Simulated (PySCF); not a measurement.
Parent: `[CH3:1][CH2:2][CH2:3][CH2:4][C@H:5]([CH3:6])[S:7](=[O:8])(=[O:9])[O-:10]` (charge -1) with C1–C2–C3–C4 -179°, C2–C3–C4–C5 165°, C3–C4–C5–C6 52°, C4–C5–S7–O8 74°, [C6H13O3S]-.

Structures optimised with GFN2-xTB, isolated species. One conformer each, not checked by frequencies here.

```
coordinate of the parent    value
                   C1–C2  1.524 Å
                   C2–C3  1.526 Å
                   C3–C4  1.526 Å
                   C4–C5  1.515 Å
                   C5–C6  1.509 Å
                   C5–S7  1.849 Å
                   S7=O8  1.465 Å
                   S7=O9  1.463 Å
                  S7–O10  1.463 Å
                C1–C2–C3   111.6°
                C2–C3–C4   112.0°
                C3–C4–C5   112.6°
                C4–C5–C6   116.7°
                C4–C5–S7   108.4°
                C6–C5–S7   106.0°
                C5–S7–O8   106.7°
                C5–S7–O9   105.1°
               C5–S7–O10   103.9°
                O8–S7–O9   113.4°
               O8–S7–O10   113.1°
               O9–S7–O10   113.5°
```

Task: How does the shared frame change in `[CH3:1][C@@H:2]([CH2:3][CH2:4][C:5]#[N:6])[S:7](=[O:8])(=[O:9])[O-:10]` (charge -1) with C1–C2–C3–C4 -175°, C2–C3–C4–C5 78°, C1–C2–S7–O8 174°, [C5H8NO3S]-? Atoms pair as C2 = C5, C3 = C4, C4 = C3, C5 = C2, C6 = C1, S7 = S7, O8 = O10, O9 = O8, O10 = O9 (parent first).

Result: 
| parent | relative | value in the relative | change |
| --- | --- | --- | --- |
| C2–C3 | C5–C4 | 1.428 Å | -0.098 |
| C3–C4 | C4–C3 | 1.535 Å | +0.009 |
| C4–C5 | C3–C2 | 1.513 Å | -0.002 |
| C5–C6 | C2–C1 | 1.509 Å | 0.000 |
| C5–S7 | C2–S7 | 1.851 Å | +0.002 |
| S7=O8 | S7–O10 | 1.461 Å | -0.004 |
| S7=O9 | S7=O8 | 1.470 Å | +0.007 |
| S7–O10 | S7=O9 | 1.457 Å | -0.006 |
| C2–C3–C4 | C5–C4–C3 | 112.0° | 0.0 |
| C3–C4–C5 | C4–C3–C2 | 111.0° | -1.6 |
| C4–C5–C6 | C3–C2–C1 | 113.2° | -3.5 |
| C4–C5–S7 | C3–C2–S7 | 106.2° | -2.2 |
| C6–C5–S7 | C1–C2–S7 | 104.5° | -1.5 |
| C5–S7–O8 | C2–S7–O10 | 104.1° | -2.6 |
| C5–S7–O9 | C2–S7–O8 | 105.8° | +0.7 |
| C5–S7–O10 | C2–S7–O9 | 105.6° | +1.7 |
| O8–S7–O9 | O10–S7–O8 | 113.0° | -0.4 |
| O8–S7–O10 | O10–S7–O9 | 114.1° | +1.0 |
| O9–S7–O10 | O8–S7–O9 | 113.1° | -0.4 |

Of the parent's bonds, C2–C3 changes most (-0.098 Å). Bonds of the relative outside the shared frame: C5≡N6 1.148 Å. Point group C1 → C1.

Task: How does the shared frame change in `[CH3:1][CH2:2][O:3][CH2:4][C@@H:5]([CH3:6])[S:7](=[O:8])(=[O:9])[O-:10]` (charge -1) with C1–C2–O3–C4 87°, C2–O3–C4–C5 78°, O3–C4–C5–C6 138°, C4–C5–S7–O8 -170°, [C5H11O4S]-? Atoms pair as C4 = C4, C5 = C5, C6 = C6, S7 = S7, O8 = O10, O9 = O9, O10 = O8 (parent first).

Result: 
```json
{"parent": "C4–C5", "relative": "C4–C5", "value in the relative": "1.522 Å", "change": "+0.007"}
{"parent": "C5–C6", "relative": "C5–C6", "value in the relative": "1.509 Å", "change": "0.000"}
{"parent": "C5–S7", "relative": "C5–S7", "value in the relative": "1.848 Å", "change": "-0.001"}
{"parent": "S7=O8", "relative": "S7–O10", "value in the relative": "1.462 Å", "change": "-0.003"}
{"parent": "S7=O9", "relative": "S7=O9", "value in the relative": "1.466 Å", "change": "+0.003"}
{"parent": "S7–O10", "relative": "S7=O8", "value in the relative": "1.460 Å", "change": "-0.003"}
{"parent": "C4–C5–C6", "relative": "C4–C5–C6", "value in the relative": "113.3°", "change": "-3.4"}
{"parent": "C4–C5–S7", "relative": "C4–C5–S7", "value in the relative": "108.5°", "change": "+0.1"}
{"parent": "C6–C5–S7", "relative": "C6–C5–S7", "value in the relative": "103.9°", "change": "-2.1"}
{"parent": "C5–S7–O8", "relative": "C5–S7–O10", "value in the relative": "104.3°", "change": "-2.4"}
{"parent": "C5–S7–O9", "relative": "C5–S7–O9", "value in the relative": "106.2°", "change": "+1.1"}
{"parent": "C5–S7–O10", "relative": "C5–S7–O8", "value in the relative": "105.2°", "change": "+1.3"}
{"parent": "O8–S7–O9", "relative": "O10–S7–O9", "value in the relative": "113.2°", "change": "-0.2"}
{"parent": "O8–S7–O10", "relative": "O10–S7–O8", "value in the relative": "114.1°", "change": "+1.0"}
{"parent": "O9–S7–O10", "relative": "O9–S7–O8", "value in the relative": "112.8°", "change": "-0.7"}
```

Of the parent's bonds, C4–C5 changes most (+0.007 Å). Bonds of the relative outside the shared frame: C1–C2 1.529, C2–O3 1.421, O3–C4 1.415 Å. Point group C1 → C1.

These are computed values.

Timing: 3 timed runs behind this (inputs of 18 to 23 atoms) took 67 to 88 s of wall time each, on one thread (processor not recorded).
